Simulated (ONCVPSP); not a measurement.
**astatine: ONCV pseudisation with LDA (Perdew-Wang 92), scalar-relativistic reference atom.**

ONCVPSP 4.0.1 input, shortened (lines: element, Z, core and valence counts, functional; n l f; lmax; l rc ep ncon nbas qcut; lloc lpopt rc5 dvloc0; l nproj debl; icmod fcfact rcfact), LDA (Perdew-Wang 92), scalar-relativistic:

```
  At 85.00   13    2  -001012      upf
    1    0    2.00
    2    0    2.00
    2    1    6.00
    3    0    2.00
    3    1    6.00
    3    2   10.00
    4    0    2.00
    4    1    6.00
    4    2   10.00
    4    3   14.00
    5    0    2.00
    5    1    6.00
    5    2   10.00
    6    0    2.00
    6    1    5.00
    1
    0    1.75    0.00    3    8    3.20
    1    2.00    0.00    4    7    3.50
    0    5    1.75    0.00
    0    0    0.30
    1    1    2.80
    3    4.00    1.25
```

All-electron outer shells of the reference configuration (LDA (PZ), scalar-relativistic, ld1.x):

```
shell  level (eV)  outermost node (bohr)  outermost maximum (bohr)
   5p     -116.90                   0.46                      0.81
   5d      -39.73                   0.49                      0.97
   6s      -19.66                   0.93                      1.70
   6p       -6.85                   1.07                      2.16
```

Calculated quality:

| Item | Value |
| --- | --- |
| Cutoffs needed | 51 Ha and 82 Ha (the cutoffs (Ha) at which the residual kinetic energy of the hardest occupied pseudo-wave falls to 1 and 0.1 mHa per electron) |
| Ghost test | no bound ghost flagged; no localised positive-energy state flagged |
| Largest excitation error | -87 meV (all-electron minus pseudo) for 6s2 6p1, out of 4 test configurations |
| rms error of d²Exc/dni dnj | 9.14 mHa without and 3.36 mHa with the model core |

Generation and tests took about 2 s on one core of a shared server CPU.
